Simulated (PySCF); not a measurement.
Spectrum to structure. Level of theory: TDDFT CAM-B3LYP/def2-SVPD, vertical, gas phase, core orbitals frozen in the response (PySCF). Geometries: PBE0-D3(BJ)/def2-SVP, one conformer each. Relativistic effects are left out although some hold elements past zinc.

| state | λ (nm) | f |
| --- | --- | --- |
| S1 | 210.1 | 0.022 |
| S2 | 195.7 | 0.019 |
| S3 | 186.2 | 0.024 |
| S4 | 180.0 | 0.013 |
| S5 | 174.7 | 0.011 |
| S6 | 170.2 | 0.088 |
| S7 | 166.8 | 0.051 |
| S8 | 165.8 | 0.165 |
| S9 | 162.4 | 0.044 |
| S10 | 160.1 | 0.0055 |

Orbital energies (eV): HOMO-3 -10.58, HOMO-2 -10.42, HOMO-1 -8.72, HOMO -7.90, LUMO 1.10, LUMO+1 1.48, LUMO+2 1.65.

**Question.** Which structure fits?
A. `N#C[C@H]1[C@H]2C[C@@H]12`
B. `[CH3][GeH2][NH]CC=C`
C. `C#CC#CCN`
D. `N#C[C@]12C[C@H]1C2`
E. `C#CC(/C=N\[H])=C`

**Answer.** B. Its S1 lies at 5.90 eV; the nearest of the others has S1 at 6.49 eV. S1 is HOMO→LUMO (68%), HOMO→LUMO+1 (15%). Löwdin shares by element: HOMO nitrogen 53%, carbon 17% or more, germanium 6% (atoms not listed hold the other 24%); LUMO germanium 34%, carbon 19% or more, hydrogen 5% or more (atoms not listed hold the other 42%). At the same level the other candidates give, for their lowest levels:
- `N#C[C@]12C[C@H]1C2`: 191 nm (f 0.001); 180 nm (f 0.132); 169 nm (f 0.019); 166 nm (f 0.007); 157 nm (f 0.032); T1 5.39 eV; HOMO -9.04, LUMO 1.16 eV
- `[H]/N=C\C(=C)C#C`: 260 nm (f 0.003); 227 nm (f 0.000); 226 nm (f 0.270); 198 nm (f 0.000); 189 nm (f 0.201); T1 3.14 eV; HOMO -8.80, LUMO -0.77 eV
- `N#C[C@H]1[C@H]2C[C@@H]12`: 169 nm (f 0.000); 165 nm (f 0.003); 160 nm (f 0.000); 159 nm (f 0.033); 156 nm (f 0.000); T1 6.15 eV; HOMO -9.62, LUMO 1.14 eV
- `C#CC#CCN`: 270 nm (f 0.000); 255 nm (f 0.000); 251 nm (f 0.000); 202 nm (f 0.006); 182 nm (f 0.087); T1 3.79 eV; HOMO -8.34, LUMO 0.31 eV

The values belong to the conformer `[CH2:1]=[CH:2][CH2:3][NH:4][GeH2:5][CH3:6]`: C1–C2–C3–N4 -8°, C2–C3–N4–Ge5 153°, C3–N4–Ge5–C6 61°.
Triplets come from the Tamm–Dancoff approximation.

Time and hardware: 5 timed runs behind this (TDDFT CAM-B3LYP/def2-SVPD; inputs of 11 to 17 atoms) took 34 s to 3.3 min of wall time each (median 98 s), on one thread (processor not recorded).
